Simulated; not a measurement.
Reactions of GeH₇NOSi (`[OH][GeH2][NH][SiH3]`).

Calculated with an electronic-structure code (gas phase, PBE0-D4/def2-TZVP geometries, no zero-point term in ΔE). CCSD(T)/CBS adds triple-zeta CCSD(T) − MP2 to the extrapolated MP2 energy (def2 sets, frozen cores). This one scheme is used for every species, atoms too. Open shells (•) are unrestricted, without spin–orbit coupling. Spin–orbit coupling would lower the free atoms: a little for O, Si; clearly for Ge. For Ge, Sc outer-core shells are correlated without core-valence functions, so the limit isn't a true one: a few kJ/mol of doubt a bond, and 10 to 20 or more in all where bonds break to atoms. Scalar relativity is left out up to krypton. One conformer a species, not always the lowest.

Question: Order these by ΔE at CCSD(T)/CBS, lowest first. (An estimate is asked.)
A. `[OH][GeH2][NH][SiH3]` + `C#C[SiH2]O` → `O[SiH2]C#[C][GeH2][OH]` + `N[SiH3]`
B. `[OH][GeH2][NH][SiH3]` + `O[SiH3]` → `[OH][GeH2][O][SiH3]` + `N[SiH3]`
C. `[OH][GeH2][NH][SiH3]` → `[NH2][GeH2][OH]` + `[SiH2]`
D. `[OH][GeH2][NH][SiH3]` → Ge• + 7 H• + N• + O• + Si•
E. `[OH][GeH2][NH][SiH3]` + H–F → `F[SiH3]` + `[NH2][GeH2][OH]`
F. `[OH][GeH2][NH][SiH3]` + H₂ → `[SiH3][NH][GeH3]` + H₂O
G. `[OH][GeH2][NH][SiH3]` + `N[SiH](O)O` → `[OH][GeH2][NH][SiH](O)O` + `N[SiH3]`
H. `[OH][GeH2][NH][SiH3]` + `[NH2][Sc]([OH])[O][SiH3]` → `[NH2][Sc]([O][SiH3])[O][SiH3]` + `[NH2][GeH2][OH]`

Answer: E (-14.8 kcal/mol), H (-11.8 kcal/mol), B (-6.4 kcal/mol), G (-2.2 kcal/mol), A (+2.4 kcal/mol), F (+5.2 kcal/mol), C (+71.5 kcal/mol), D (+835.2 kcal/mol).

Largest T1 diagnostic: 0.015, for `[NH2][Sc]([OH])[O][SiH3]`.

Wall-clock times of runs on species here (2 to 14 atoms): PBE0-D4/def2-TZVP relaxation (17 runs), 0.15 to 64 s each on 2 to 4 threads, plus one NVIDIA H100 GPU for 4 of the runs; PBE0-D4/def2-TZVP vibrational analysis (13 runs), 0.15 s to 2.5 min each on 2 to 4 threads, plus one NVIDIA H100 GPU for 2 of the runs. They ran on various AMD EPYC and Arm Neoverse processors (where recorded). Some hosts and some GPUs were shared, so the times are rough. The program was a development build.
